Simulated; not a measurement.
All-electron atom: the tellurium ion Te2+ in [Kr] 4d10 5s2 6p2 (not the ground configuration). All-electron calculation, scalar-relativistic Kohn-Sham, r2SCAN, spin-polarised, spherical densities, finite nucleus; open shells are filled with parallel spins first (spin-orbit coupling, left out, can overturn this in heavy ions); meta-GGA in the generalised Kohn-Sham scheme; Fermi nuclear charge, rms radius 4.7423 fm. Program: a radial shooting solver on a logarithmic mesh with Libxc functionals.

X-ray form factor f0, the Fourier transform of the density (f0(0) = 50):

| sin(theta)/lambda (1/angstrom) | f0 (electrons) |
|---|---|
| 0.05 | 48.742 |
| 0.1 | 46.282 |
| 0.15 | 43.989 |
| 0.2 | 41.668 |
| 0.25 | 39.071 |
| 0.3 | 36.383 |
| 0.4 | 31.464 |
| 0.5 | 27.416 |
| 0.6 | 24.196 |
| 0.8 | 19.785 |
| 1 | 16.985 |
| 1.25 | 14.222 |
| 1.5 | 11.717 |
| 2 | 7.912 |

Timing: the calculation behind this took 0.22 s (wall time) on one thread (processor not recorded).
